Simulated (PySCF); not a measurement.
## C5H11N2Si: g tensor and hyperfine couplings

C₅H₁₁N₂Si (doublet state).
SMILES with atom numbers: `[CH2:1]=[CH:2][C@H:3]1[CH2:4][NH:5][Si:6]([CH3:7])[NH:8]1` (hydrogens: H9, H10 on C1; H11 on C2; H12 on C3; H13, H14 on C4; H15 on N5; H16, H17, H18 on C7; H19 on N8)

Geometry (GFN2-xTB, Å), atoms numbered from 1 in this order:
```
atom  x, y, z in Å
C1     3.1849    0.5472   -0.5365
C2     2.2008   -0.0828    0.0773
C3     0.7475    0.1051   -0.2288
C4     0.1069   -1.1969   -0.7360
N5    -1.2877   -1.1549   -0.3719
Si6   -1.5156   -0.3069    1.1287
C7    -3.0492    0.8204    1.0122
N8     0.0132    0.4657    0.9653
H9     4.2176    0.3884   -0.2761
H10    2.9974    1.2463   -1.3352
H11    2.4007   -0.7774    0.8827
H12    0.6323    0.8869   -0.9968
H13    0.6199   -2.0562   -0.2775
H14    0.2160   -1.2790   -1.8217
H15   -1.7866   -1.9954   -0.6143
H16   -3.0288    1.4195    0.1046
H17   -3.9600    0.2318    1.0113
H18   -3.0899    1.4904    1.8642
H19    0.3709    1.2570    1.4708
```

The hyperfine couplings belong to this conformer and change with its torsions.

Theory: UKS B3LYP, pcH-1 on C H N Si, non-relativistic, mean-field spin-orbit, GIAO in PySCF. Geometry: GFN2-xTB, one conformer, isolated molecule. A GFN2-xTB geometry isn't a minimum of the functional, and hyperfine couplings can be far from their values at a DFT geometry, by a factor of two or more for some ions and for spin on atoms past the first row. No stability test was run, so a lower SCF solution isn't excluded.

| Property | Result |
| --- | --- |
| g1, g2, g3 | 2.00124, 2.00220, 2.00327 |
| g_iso | 2.00224 |
| Form of g | rhombic: the two nearest values differ by 47 % of g3 − g1 |
| ⟨S²⟩ | 0.7519 (exact 0.7500) |
| α and β electrons | 35, 34 |
| HOMO–LUMO gap, α and β orbitals | 4.54, 4.29 eV |
| Basis functions | 320 |

Isotropic coupling and dipolar principal values T1 to T3, in G (MHz turned into gauss with g_iso; 10 G = 1 mT):

```json
{"atom": "C1", "isotope": "13C", "a_iso": "0.0", "of which spin–orbit": "0.0", "T1": "-0.1", "T2": "0.0", "T3": "0.1", "Mulliken spin population": "0.00"}
{"atom": "C2", "isotope": "13C", "a_iso": "-0.2", "of which spin–orbit": "0.0", "T1": "-0.1", "T2": "-0.1", "T3": "0.2", "Mulliken spin population": "0.00"}
{"atom": "C3", "isotope": "13C", "a_iso": "1.1", "of which spin–orbit": "0.0", "T1": "-0.6", "T2": "-0.4", "T3": "1.0", "Mulliken spin population": "0.01"}
{"atom": "C4", "isotope": "13C", "a_iso": "-0.6", "of which spin–orbit": "0.0", "T1": "-0.3", "T2": "-0.2", "T3": "0.4", "Mulliken spin population": "-0.01"}
{"atom": "N5", "isotope": "14N", "a_iso": "2.1", "of which spin–orbit": "0.0", "T1": "-2.1", "T2": "-2.1", "T3": "4.2", "Mulliken spin population": "0.08"}
{"atom": "Si6", "isotope": "29Si", "a_iso": "-204.1", "of which spin–orbit": "0.3", "T1": "-43.5", "T2": "20.8", "T3": "22.7", "Mulliken spin population": "0.73"}
{"atom": "C7", "isotope": "13C", "a_iso": "50.1", "of which spin–orbit": "0.0", "T1": "-4.2", "T2": "-4.0", "T3": "8.2", "Mulliken spin population": "0.09"}
{"atom": "N8", "isotope": "14N", "a_iso": "9.9", "of which spin–orbit": "0.0", "T1": "-1.7", "T2": "-1.5", "T3": "3.2", "Mulliken spin population": "0.07"}
{"atom": "H9", "isotope": "1H", "a_iso": "0.0", "of which spin–orbit": "0.0", "T1": "-0.1", "T2": "-0.1", "T3": "0.2", "Mulliken spin population": "0.00"}
{"atom": "H10", "isotope": "1H", "a_iso": "0.0", "of which spin–orbit": "0.0", "T1": "-0.2", "T2": "-0.2", "T3": "0.4", "Mulliken spin population": "0.00"}
{"atom": "H11", "isotope": "1H", "a_iso": "0.1", "of which spin–orbit": "0.0", "T1": "-0.4", "T2": "-0.4", "T3": "0.8", "Mulliken spin population": "0.00"}
{"atom": "H12", "isotope": "1H", "a_iso": "5.1", "of which spin–orbit": "0.0", "T1": "-0.6", "T2": "-0.3", "T3": "0.8", "Mulliken spin population": "0.01"}
{"atom": "H13", "isotope": "1H", "a_iso": "2.0", "of which spin–orbit": "0.0", "T1": "-0.7", "T2": "-0.6", "T3": "1.3", "Mulliken spin population": "0.00"}
{"atom": "H14", "isotope": "1H", "a_iso": "3.4", "of which spin–orbit": "0.0", "T1": "-0.5", "T2": "-0.4", "T3": "0.9", "Mulliken spin population": "0.01"}
{"atom": "H15", "isotope": "1H", "a_iso": "-1.8", "of which spin–orbit": "0.0", "T1": "-2.7", "T2": "-1.3", "T3": "4.0", "Mulliken spin population": "0.00"}
{"atom": "H16", "isotope": "1H", "a_iso": "12.6", "of which spin–orbit": "0.0", "T1": "-2.3", "T2": "-0.3", "T3": "2.7", "Mulliken spin population": "0.03"}
{"atom": "H17", "isotope": "1H", "a_iso": "-3.1", "of which spin–orbit": "0.0", "T1": "-2.6", "T2": "-1.1", "T3": "3.6", "Mulliken spin population": "-0.01"}
{"atom": "H18", "isotope": "1H", "a_iso": "-3.1", "of which spin–orbit": "0.0", "T1": "-2.6", "T2": "-1.1", "T3": "3.7", "Mulliken spin population": "-0.01"}
{"atom": "H19", "isotope": "1H", "a_iso": "-2.3", "of which spin–orbit": "0.0", "T1": "-2.0", "T2": "-1.3", "T3": "3.3", "Mulliken spin population": "0.00"}
```

The largest Mulliken spin populations are on Si6 (+0.73), C7 (+0.09), N5 (+0.08) and N8 (+0.07). Si6 is the only atom above +0.15. The angles at Si6 add up to 317.4°, so it is pyramidal.

Under fast tumbling the dipolar parts average out, and these isotropic splittings remain (the largest six): 1 × 14N (N8, I = 1, 3 lines) with 0.99 mT, 1 × 1H (H12, I = 1/2, 2 lines) with 0.51 mT, 1 × 1H (H14, I = 1/2, 2 lines) with 0.34 mT, 1 × 1H (H19, I = 1/2, 2 lines) with 0.23 mT, 3 × 1H (H16/H17/H18, I = 1/2, 4 lines) with 0.21 mT and 1 × 14N (N5, I = 1, 3 lines) with 0.21 mT.

Means are taken over nuclei equivalent by connectivity, which assumes that they swap fast. The three 1H nuclei of mean +6.0 MHz run from -8.7 to 35.3 MHz in the frozen geometry.

The 13C coupling of C7 (140.5 MHz) shows only in satellite lines or after enrichment, since that isotope makes up about 1.07 % of natural carbon.

The 29Si coupling of Si6 (-572.1 MHz) shows only in satellite lines or after enrichment, since that isotope makes up about 4.7 % of natural silicon.

Cost: the PySCF run behind this (19 atoms in its input) needed 2 min of wall time on one thread of Arm Neoverse V1, with a peak memory of 1.1 GiB. The host was shared with other jobs, which can slow a run.
